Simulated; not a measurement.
Species: C2H2BCl2 (charge 0, doublet). SMILES: ClB(Cl)[C]=C
Geometry: optimised at B3LYP-D3(BJ)/def2-TZVP.

Property: enthalpy of formation at 298 K, in kcal/mol. Conventions: 6-311+G** with 5d, 6d on Na to Ar; no spin-orbit coupling; dispersion terms only where a functional's name holds one; 6-31G* and kin with 6d, 5d where marked; LANL2DZ with its own core potentials from Na on; non-relativistic; UHF or UKS for open shells. Ab initio and DFT rows: single points at B3LYP-D3(BJ) geometries, with unscaled harmonic terms from B3LYP/6-31G* at its own minima, enthalpies of formation by atomisation with measured atoms.

```json
[
 {"level": "PBE/STO-3G", "program": "unnamed code", "enthalpy of formation at 298 K (kcal/mol)": "-148.0"},
 {"level": "PBE/3-21G", "program": "unnamed code", "enthalpy of formation at 298 K (kcal/mol)": "-11.8"},
 {"level": "PBE/LANL2DZ", "program": "unnamed code", "enthalpy of formation at 298 K (kcal/mol)": "6.7"},
 {"level": "PBE/6-31G*", "program": "unnamed code", "enthalpy of formation at 298 K (kcal/mol)": "-32.2"},
 {"level": "PBE/def2-SVP", "program": "unnamed code", "enthalpy of formation at 298 K (kcal/mol)": "-40.7"},
 {"level": "PBE/6-311+G**", "program": "unnamed code", "enthalpy of formation at 298 K (kcal/mol)": "-26.0"},
 {"level": "PBE/def2-TZVPD", "program": "unnamed code", "enthalpy of formation at 298 K (kcal/mol)": "-30.9"}
]
```

No value to compare with is used here. The 6 habitual levels span -148.0 (PBE/STO-3G) to 6.7 kcal/mol (PBE/LANL2DZ); PBE/def2-TZVPD gives -30.9.

The sets are all those run for this method; left out are runs that failed, that the program found above a lower state of the same kind, or whose <S^2> lies over 0.5 above the pure value.
